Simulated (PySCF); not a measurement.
The multiplicity was assumed; other spin states weren't computed.

B3LYP has the VWN-RPA correlation part, as in Gaussian. 

```xyz
18

Cu    -0.0004     0.0006    -0.0626
O      0.0102    -0.0192     1.9086
N      2.0717    -0.0024    -0.0391
H      2.4517    -0.8200     0.4535
H      2.5060     0.0010    -0.9716
H      2.4555     0.8086     0.4611
N      0.0012     2.0541    -0.2034
H      0.8135     2.4672    -0.6771
H     -0.8177     2.4694    -0.6638
H      0.0093     2.4154     0.7601
N     -2.0720     0.0030    -0.0167
H     -2.5163     0.0181    -0.9444
H     -2.4505    -0.8179     0.4714
H     -2.4467     0.8106     0.4961
N     -0.0035    -2.0496    -0.2444
H     -0.8211    -2.4533    -0.7173
H      0.8102    -2.4554    -0.7220
H     -0.0012    -2.4301     0.7117
```

Charge 2, multiplicity 4.

Give the Mulliken and meta-Löwdin atomic charges from B3LYP-D3(BJ)/def2-TZVP // r2SCAN-D4/def2-SVP (PySCF 2.14.0).


```
atom  Mulliken (e)  meta-Löwdin (e)
----  ------------  ---------------
Cu1           0.26             1.16
O2           -0.05            -0.22
N3           -0.48            -0.57
H4            0.31             0.28
H5            0.32             0.28
H6            0.31             0.28
N7           -0.50            -0.58
H8            0.31             0.28
H9            0.31             0.28
H10           0.32             0.28
N11          -0.48            -0.57
H12           0.32             0.28
H13           0.31             0.28
H14           0.31             0.28
N15          -0.50            -0.58
H16           0.31             0.28
H17           0.31             0.28
H18           0.32             0.28
```
